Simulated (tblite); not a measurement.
Species: C₃H₁₁NSi₂.
Numbering: `[NH2:1][CH2:2][SiH:3]1[CH2:4][SiH2:5][CH2:6]1` (hydrogens: H7, H8 on N1; H9, H10 on C2; H11 on Si3; H12, H13 on C4; H14, H15 on Si5; H16, H17 on C6)

Structure used (GFN2-xTB), in Å, numbered top down from 1:
```xyz
17
C3H11NSi2 angstrom
N      1.896   -1.016    0.504
C      1.909    0.416    0.231
Si     0.122    1.028   -0.033
C     -0.908   -0.138   -1.152
Si    -1.979   -0.721    0.327
C     -1.057    0.566    1.414
H      2.839   -1.365    0.641
H      1.375   -1.202    1.354
H      2.408    1.001    1.019
H      2.488    0.569   -0.682
H      0.148    2.456   -0.387
H     -0.336   -0.924   -1.636
H     -1.467    0.374   -1.930
H     -1.752   -2.113    0.725
H     -3.419   -0.479    0.194
H     -1.686    1.390    1.738
H     -0.586    0.172    2.311
```

Calculated harmonic vibrations of the isolated species, GFN2-xTB (tblite), most abundant isotopes, no scaling. Errors from tens to a few hundred cm⁻¹ against measured bands are possible. Modes of hydrogen on silicon can be 10 to 20 % off. One conformer, not necessarily the lowest.

Harmonic wavenumbers (cm⁻¹): 44.2, 63.8, 139.0, 159.0, 270.4, 304.2, 357.5, 434.7, 486.1, 535.4, 603.3, 611.8, 618.0, 641.5, 680.1, 702.7, 727.0, 733.9, 767.9, 800.5, 807.9, 912.3, 944.9, 960.3, 1073.2, 1083.9, 1088.7, 1104.9, 1243.3, 1332.0, 1453.6, 1471.5, 1490.2, 1574.9, 2185.4, 2221.1, 2238.5, 2823.6, 2969.3, 3002.9, 3015.9, 3017.4, 3028.9, 3373.1, 3411.6.

A = 3570, B = 1544, C = 1453 MHz; mass 117.043 u (most abundant isotopes); point group C1, symmetry number 1.

What is the zero-point energy?

½Σν̃ = 28755 cm⁻¹ = 343.98 kJ/mol.

What is S at 500 K and 1 bar for an ideal gas of classical rigid rotors and harmonic oscillators?

Translation 179.00, rotation 123.96, vibration 185.84: S = 488.8 J/(mol K).

And Cp and H(500 K) − H(0)?

Cp = 223.30 J/(mol K), of which vibrations give 190.04 (their classical limit is 45 R = 374.2); H(500 K) − H(0) = 65.49 kJ/mol without the zero-point energy, 48.86 from vibrations.

Which modes carry the vibrational entropy at 500 K?

44.2 cm⁻¹: 25.47; 63.8 cm⁻¹: 22.42; 139.0 cm⁻¹: 15.99; 159.0 cm⁻¹: 14.89; 270.4 cm⁻¹: 10.61; 304.2 cm⁻¹: 9.68 J/(mol K); the other 39 give 86.79 together.

How do the functions run with temperature in this model?

| T (K) | S (J/(mol K)) | Cp (J/(mol K)) | H − H(0) (kJ/mol) | G − H(0) (kJ/mol) | ln q(vib) |
| --- | --- | --- | --- | --- | --- |
| 50 | 238.9 | 51.6 | 2.07 | -9.88 | 0.53 |
| 100 | 279.8 | 68.3 | 5.07 | -22.91 | 1.56 |
| 298.15 | 391.4 | 154.2 | 26.85 | -89.84 | 5.87 |
| 373.15 | 429.2 | 183.7 | 39.55 | -120.62 | 7.61 |
| 750 | 590.1 | 276.0 | 128.42 | -314.19 | 16.32 |
| 1000 | 674.6 | 310.6 | 202.02 | -472.58 | 21.63 |

q(vib) and H(0) count from the zero-point level.

Blend soft modes into free rotors: weight 1/[1 + (100 cm⁻¹/ν̃)⁴] for the oscillator and the rest for a rotor with moment μB/(μ + B), μ = h/(8π²ν), B = 10⁻⁴⁴ kg m². What vibrational entropy results?

171.56 J/(mol K) in place of 185.84, which changes −T·S at 500 K by +7.14 kJ/mol.

Hindered rotation and anharmonicity are outside this model. Other conformers, if any are populated, would add a mixing term that is left out. The structure is chiral; the term R ln 2 for an equal mix with its mirror image is left out.

The run took 0.96 s on one thread of an Arm Neoverse N1, shared host with 64 logical CPUs at a one-minute load of 46. The figure is for the frequency step alone.
